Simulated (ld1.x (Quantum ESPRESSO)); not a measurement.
# Configuration tests for neptunium (Np) (PAW)

```
Element                 : Np (Z = 93)
Generator               : ld1.x (Quantum ESPRESSO) 7.5
Type                    : PAW
Functional              : PBE
Relativity              : scalar-relativistic
Frozen core             : [Xe] 4f14 5d10
Valence charge          : 15
Reference configuration : 5f4 6s2 6p6 6d1 7s1 7p1
Partial waves           : 6s (bound): rcut 1.80, rcutus 2.20 bohr; 7s (bound): rcut 1.80, rcutus 2.20 bohr; 6p (bound): rcut 2.30, rcutus 2.40 bohr; 7p (bound): rcut 2.30, rcutus 2.40 bohr; 6d (bound): rcut 1.80, rcutus 2.40 bohr; 6d channel at 3.3 Ry: rcut 1.80, rcutus 2.40 bohr; 5f (bound): rcut 1.35, rcutus 1.70 bohr; 5f channel at -0.1 Ry: rcut 1.35, rcutus 1.70 bohr
Local potential         : all-electron potential smoothed inside 1.80 bohr (lloc = -1)
Core correction         : Bessel-smoothed model core, default radius (core density twice the valence density)
Augmentation charge     : PSQ, radius 1.15 bohr
```

Energies are relative to the spin-unpolarised reference configuration 5f4 6s2 6p6 6d1 7s1 7p1; without spin polarisation the order of configurations can differ from experiment.

```csv
valence configuration,charge,ΔE all-electron (eV),error AE − PS (meV)
5f4 6s2 6p6 6d1 7s2 7p0,0,-3.277,+1.9
5f4 6s2 6p6 6d1 7s1 7p0,+1,3.540,-2.1
5f4 6s2 6p6 6d1 7s0 7p0,+2,15.794,-8.0
5f3 6s2 6p6 6d2 7s1 7p0,+1,7.254,+26
5f4 6s2 6p6 6d0 7s0 7p0,+3,34.142,-14
5f5 6s2 6p6 6d1 7s0 7p0,+1,4.038,-62
5f4 6s2 6p6 6d2 7s0 7p0,+1,5.189,-4.5
```

Run time: the run behind this took 2.6 s of wall time on one thread (processor not recorded).
